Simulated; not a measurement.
Reactions of FGeH$_{7}$Si$_{2}$ (`F[SiH]([SiH3])[GeH3]`).

Calculated with an electronic-structure code (gas phase, PBE0-D4/def2-TZVP geometries, no zero-point term in ΔE). CCSD(T)/CBS adds triple-zeta CCSD(T) − MP2 to the extrapolated MP2 energy (def2 sets, frozen cores). This one scheme is used for every species. For Ge, Se outer-core shells are correlated without core-valence functions, which leaves a few kJ/mol of doubt a bond. Scalar relativity is left out up to krypton. Each species was taken in one conformer, which may not be the lowest.

```
                                                                             reaction  CCSD(T)/CBS(def2) (kJ/mol)
         `F[SiH]([SiH3])[GeH3]` + `C=C[SiH2]N` → `C=C[SiH2]N[SiH3]` + `F[SiH2][GeH3]`                         -58
                                   `F[SiH]([SiH3])[GeH3]` → `[SiH3][GeH3]` + `F[SiH]`                         192
                           `F[SiH]([SiH3])[GeH3]` + CH₃OH → `CO[SiH](F)[SiH3]` + GeH₄                           ?
`F[SiH]([SiH3])[GeH3]` + `C[N](C)[Zn][OH]` → `C[N](C)[Zn][O][SiH3]` + `F[SiH2][GeH3]`                        -109
                  `F[SiH]([SiH3])[GeH3]` + `C[SeH]` → `C[Se][GeH3]` + `F[SiH2][SiH3]`                         -42
```

(1) Fill in the missing values. (An estimate is asked.)

Largest T1 diagnostic: 0.016, for `C[N](C)[Zn][OH]`.

## Answers

(1) Computed: `F[SiH]([SiH3])[GeH3]` + CH₃OH → `CO[SiH](F)[SiH3]` + GeH₄: -97.8 kJ/mol.

Wall times of runs on species here: PBE0-D4/def2-TZVP vibrational analysis (14 runs), 3.7 s to 5.3 min each. They ran on 2 to 4 threads of various AMD EPYC and Arm Neoverse processors (where recorded), plus one NVIDIA H100 GPU for one of the runs. Some shared hosts and GPUs; development build.
